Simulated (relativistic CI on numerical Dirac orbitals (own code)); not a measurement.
# One change at a time: Lv⁸⁵⁺

Base calculation: Dirac-Coulomb-Breit CI, orbitals from a KLI potential per configuration, QED by a radiative potential, unscaled Slater integrals.

CI space (outside the closed core [Ar] 3d10): 4s2.4p, 4s2.4d, 4s.4p2, 4s2.4f, 4p3, 4s.4p.4d, 4s.4p.4f, 4p.4d2, 4s.4d2, 4p.4f2, 4p2.4d, 4s.4d.4f, 4p2.4f, 4s2.5s, 4s.4f2, 4s2.5p. Levels of other configurations are missing.

Variants: (1) Breit term removed. Shifts of the energy above 4s2.4p 2P°_1/2, in eV, for the lowest level and the first level of each name with at least 55 % of one term (blank where a level changes its place among those of its configuration and J or its character, or is not in the variant):

```tsv
Level	Base	Δ(1)
4s2.4p 2P°_1/2	0.00	0.00
4s2.4p 2P°_3/2	1195.83	+11.47
4s.4p2 4P_3/2	1386.82	+3.70
4s.4p2 2D_5/2	1404.44	+4.23
4s.4p2 2P_1/2	1428.97	+3.78
4s2.4d 2D_3/2	1521.37	+12.77
4s.4p.4d 4F°_3/2	1694.49	+5.00
4s2.4d 2D_5/2	1722.84	+15.94
4s2.4f 2F°_5/2	2044.18	+17.41
4s2.4f 2F°_7/2	2111.31	+19.41
4s.4p.4f 4G_5/2	2233.32	+9.64
4s.4p2 4P_5/2	2591.67	+15.65
4s.4p2 2S_1/2	2623.33	+15.24
4s.4p2 2P_3/2	2628.74	+15.54
```

At this charge energies of transitions that change n are usually good to better than 1 %, and those within a shell (Δn = 0) to a few per cent.

Ionisation energy from the two ground configurations alone: base 8657.31 eV; Breit term removed 8679.01 eV.

LS names give the leading component of a level, which can be under half, so a name can repeat, a term be missing and a line seem to break the LS rules.

Of two timed runs behind this, the shorter needed 0.71 s of wall time and the longer 0.96 s, on one thread (processor not recorded).
